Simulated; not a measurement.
`BOC#N` and `N#COBO` differ in one atom or group.

PBE0-D4/def2-TZVP geometries, multiplicity 1. Each molecule was computed in one conformer, which needn't be the lowest.

```tsv
property	`BOC#N`
HOMO–LUMO gap (PBE/def2-TZVPP) / eV	5.12
LUMO energy (ωB97M-V/def2-TZVPP) / eV	-0.02
HOMO–LUMO gap (PBE0/def2-TZVPP) / eV	7.48
HOMO–LUMO gap (B3LYP/def2-TZVPP) / eV	6.98
LUMO energy (PBE/def2-TZVPP) / eV	-3.03
size of the dipole moment (PBE/def2-TZVPP) / D	3.18
```

Task: Give the same properties after the change, and the shifts. (An estimate is asked.)

Result: the program gave:
| property | `N#COBO` | shift |
| --- | --- | --- |
| HOMO–LUMO gap (PBE/def2-TZVPP) / eV | 6.00 | 0.88 |
| LUMO energy (ωB97M-V/def2-TZVPP) / eV | 1.38 | 1.40 |
| HOMO–LUMO gap (PBE0/def2-TZVPP) / eV | 8.44 | 0.96 |
| HOMO–LUMO gap (B3LYP/def2-TZVPP) / eV | 7.91 | 0.93 |
| LUMO energy (PBE/def2-TZVPP) / eV | -1.59 | 1.44 |
| size of the dipole moment (PBE/def2-TZVPP) / D | 5.05 | 1.87 |

With PBE0 the HOMO rises by 0.48 eV and the LUMO rises by 1.44 eV, so the gap widens by about 0.96 eV. PBE moves the HOMO by 0.56 eV and ωB97M-V by 0.48 eV. The zero-point energy changes by 18.7 kJ/mol with +3 modes. Dipoles are sizes alone; their direction can turn.

B3LYP here is the variant with VWN-RPA as its local correlation; programs differ in this.

Positive LUMOs are unbound, so they and the gaps depend on the basis.

Wall times of runs on species here (6 to 7 atoms): PBE0-D4/def2-TZVPP single point (2 runs), 1.6 to 2.5 s each; B97M-V/def2-TZVPP single point (2 runs), 7 to 8 s each; PBE0-D4/def2-TZVP relaxation (2 runs), 15 to 22 s each; PBE0-D4/def2-TZVP vibrational analysis (2 runs), 47 to 87 s each. They ran on 2 threads of Arm Neoverse V1. The hosts were shared, so the times are rough. The program was a development build.
